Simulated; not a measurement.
A nudged elastic band was laid between two geometries of H3OSeSi (6 atoms, charge -1, multiplicity 1).

All numbers below come from an electronic-structure code, RKS B3LYP-D4/def2-mTZVP.

```
movable images  : 5
climbing image  : yes
spring          : 5.0 eV/Å²
optimiser       : quadratic models (default)
start path      : IDPP
force threshold : 0.03 eV/Å
iteration limit : 60
end points      : relaxed
```

Image 0:

```xyz
6
Properties=species:S:1:pos:R:3
O 2.016 -1.077 1.235
Se 0.609 -1.643 0.352
Si -0.438 0.301 -0.267
H -1.691 0.014 -1.050
H 0.373 1.219 -1.135
H -0.869 1.187 0.865
```

Image 6:

```xyz
6
Properties=species:S:1:pos:R:3
O 0.923 -1.858 1.552
Se 1.459 -1.030 0.101
Si -0.259 0.428 -0.320
H -1.596 -0.212 -0.552
H 0.010 1.250 -1.552
H -0.537 1.422 0.770
```

(1) Which bonds break or form, and what moves?

(2) What energy profile does the band end with?

(3) What is the geometry of the highest image?

(4) What are the harmonic wavenumbers there?

The band took 6 iterations and of the order of 2 core-minutes.

Answers

(1) No bond is made or broken. The dihedral O1–Se2–Si3–H6 goes from -60 to 60°. The two ends are copies of one structure, up to a mirror image or an exchange of like atoms.

(2) The forces met the threshold. The highest image is number 3 of 0 to 6, 0.124 eV above the ends, which have the same energy within 2 meV. A vibrational analysis at the climbing image gives one clearly imaginary mode, 185i cm⁻¹: a first-order saddle point. Limits of this set-up: an anion without diffuse functions.

| image | path coordinate (Å) | energy (eV) | dihedral O1–Se2–Si3–H6 (°) |
| --- | --- | --- | --- |
| 0 | 0.00 | 0.000 | -60 |
| 1 | 0.39 | 0.024 | -43 |
| 2 | 0.78 | 0.085 | -23 |
| 3 | 1.17 | 0.124 | 0 |
| 4 | 1.57 | 0.085 | 23 |
| 5 | 1.96 | 0.024 | 43 |
| 6 | 2.35 | 0.000 | 60 |

(3) 
```xyz
6
Properties=species:S:1:pos:R:3:forces:R:3
O 1.571 -1.272 1.700 0.00 0.00 0.01
Se 1.063 -1.469 0.037 -0.01 0.00 -0.01
Si -0.372 0.318 -0.371 0.00 0.00 0.00
H -1.794 -0.006 -0.764 0.00 0.00 0.00
H 0.012 1.283 -1.468 0.00 0.00 0.00
H -0.480 1.145 0.866 0.00 0.00 0.00
```

(4) 185i, 180, 328, 506, 524, 686, 920, 922, 996, 2031, 2061, 2169 cm⁻¹.

The run took 2 min on 1 thread of Arm Neoverse V2 (shared host), peak memory 0.18 GiB.
